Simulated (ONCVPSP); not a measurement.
# Transferability test, ONCV potential for Cm

* Element: curium
* Generator: ONCVPSP 4.0.1
* Type: optimised norm-conserving Vanderbilt (ONCV)
* Functional: PBE
* Relativity: scalar-relativistic
* Frozen core: [Xe] 4f14 5d10
* Valence charge: 18
* Reference configuration: 5f7 6s2 6p6 6d1 7s2
* Partial waves: 6s+7s: rc 2.25 bohr, ncon 4, nbas 8, qcut 4.1 1/bohr, 2 projectors; 6p: rc 1.80 bohr, ncon 4, nbas 7, qcut 4.8 1/bohr, 3 projectors, debl 1.8 Ha; 6d: rc 3.95 bohr, ncon 5, nbas 10, qcut 3.6 1/bohr, 2 projectors, debl 1.6 Ha; 5f: rc 1.00 bohr, ncon 3, nbas 6, qcut 10.4 1/bohr, 2 projectors, debl 3.5 Ha
* Local potential: polynomial inside 0.85 bohr (lpopt 5, dvloc0 4 Ha)
* Core correction: none

Energies are relative to the spin-unpolarised reference configuration 5f7 6s2 6p6 6d1 7s2; without spin polarisation the order of configurations can differ from experiment. Not all tests gave a result: 1 of 4 tests not solved or not reliable.

```
  valence configuration  charge  ΔE all-electron (eV)  error AE − PS (meV)
    5f7 6s2 6p6 6d1 7s1      +1                 7.142                 -5.3
    5f7 6s2 6p6 6d1 7s0      +2                19.974                  -19
5f7 6s2 6p6 6d1 7s0 7p2       0                 7.340                 -7.4
```

Levels in the configuration 5f7 6s2 6p6 6d1 7s0:

| level | all-electron (eV) | pseudo (eV) |
| --- | --- | --- |
| 5f | -20.657 | -20.749 |
| 6s | -69.968 | -70.015 |
| 6p | -39.802 | -39.809 |
| 6d | -14.524 | -14.510 |

Note: ghosts flagged at negative energy: s at -424.7 eV, p at -92.7 eV, d at -142.4 eV; GHOST(+) flagged for s at 73.8 eV. A true bound ghost makes a file unfit for plane-wave use.

Cost: the ONCVPSP run behind this needed 8.9 s of wall time on one thread (processor not recorded).
